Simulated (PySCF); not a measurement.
# Telling isomers of C7H8P2 apart by NMR

One conformer, fast rotation and ring inversion assumed for equivalent nuclei, no solvent, no relativistic terms. PBE0/pcSseg-1 with gauge-including orbitals; structure optimised with PBE0-D3(BJ)/def2-SVP; PySCF.

Scale: $^{1}$H (σref 31.27) and $^{13}$C (σref 184.41) vs TMS (reference shieldings calculated alike). Splittings of carbon signals by F and P are missing where no couplings were computed. Where no couplings were computed, multiplicities follow the n + 1 count of equivalent neighbours, and m marks all less simple cases (inequivalent or close neighbours, rings, F or P nearby). Shifts are as computed. Against solution values, carbons near 30 ppm lie about +2 ppm off and those near 130 ppm about +5 ppm (rms about the fit 1.9 ppm; single classes can miss by 10 ppm). Of 1328 compounds with measured shifts, 309 miss one by over three times the rms of a fit or turn the order of signals round; such compounds aren't used in these exercises. Signals without a measured value on file couldn't be tested in this way; 1H shifts scatter by 0.2 ppm about their fit, and single ones miss by 0.5 ppm.

(1) Tabulate the signals of `c1cpc(C2CC2)cp1`, `[H]/P=P/Cc1ccccc1`, `C=Cc1ccpc(C)p1` and their relative energies.

(2) What is the quickest way to tell c1cpc(C2CC2)cp1 from [H]/P=P/Cc1ccccc1?

(3) What is the quickest way to tell [H]/P=P/Cc1ccccc1 from C=Cc1ccpc(C)p1?

(4) What is the quickest way to tell c1cpc(C2CC2)cp1 from C=Cc1ccpc(C)p1?

Answers

(1) 
```json
{"SMILES": "c1cpc(C2CC2)cp1", "carbon types": "1×C 4×CH 2×CH2", "δC": "192.5, 167.1, 163.3, 163.2, 28.4, 22.3", "δH": "9.46 (m, 1H), 9.23 (m, 1H), 9.20 (m, 1H), 1.88 (m, 1H), 1.46 (m, 2H), 1.13 (m, 2H)", "E rel. (kcal/mol)": "24.9"}
{"SMILES": "[H]/P=P/Cc1ccccc1", "carbon types": "1×C 5×CH 1×CH2", "δC": "140.6, 135.5, 134.7, 132.2, 55.9", "δH": "9.40 (m, 1H), 7.45 (m, 2H), 7.45 (m, 2H), 7.30 (m, 1H), 4.40 (m, 2H)", "E rel. (kcal/mol)": "0.0"}
{"SMILES": "C=Cc1ccpc(C)p1", "carbon types": "2×C 3×CH 1×CH2 1×CH3", "δC": "216.4, 172.0, 161.5, 147.2, 130.4, 118.1, 29.6", "δH": "8.99 (m, 1H), 8.56 (m, 1H), 7.18 (m, 1H), 6.52 (m, 1H), 5.69 (m, 1H), 3.19 (m, 3H)", "E rel. (kcal/mol)": "19.3"}
```

Energies are electronic energies at PBE0/pcSseg-1 on these geometries, without zero-point or thermal terms, each for the one conformer computed, which needn't be the lowest.

(2) Count the carbon signals: 6 against 5. The first has a three-membered-ring carbon (CH) at 28.4 ppm, the second a substituted aromatic carbon (C) at 140.6 ppm. Their most deshielded carbons lie at 192.5 and 140.6 ppm.

(3) Count the carbon signals: 5 against 7. The first has an sp3 CH2 bonded to P, on an aromatic ring at 55.9 ppm, the second a ring carbon next to a ring phosphorus (C) at 216.4 ppm. Their most deshielded carbons lie at 140.6 and 216.4 ppm. In the proton spectra the most deshielded non-exchanging signals are 9.40 (m, 1H) and 8.99 (m, 1H).

(4) Count the carbon signals: 6 against 7. The first has a three-membered-ring carbon (CH) at 28.4 ppm, the second a terminal =CH2 carbon at 118.1 ppm. Their most deshielded carbons lie at 192.5 and 216.4 ppm. In the proton spectra the most deshielded non-exchanging signals are 9.46 (m, 1H) and 8.99 (m, 1H).

Time and hardware: 3 timed runs behind this (PBE0/pcSseg-1 NMR shielding; inputs of 17 atoms) needed 40 to 56 s of wall time each, on one thread of Arm Neoverse V1. The hosts were shared with other jobs, which can slow a run.
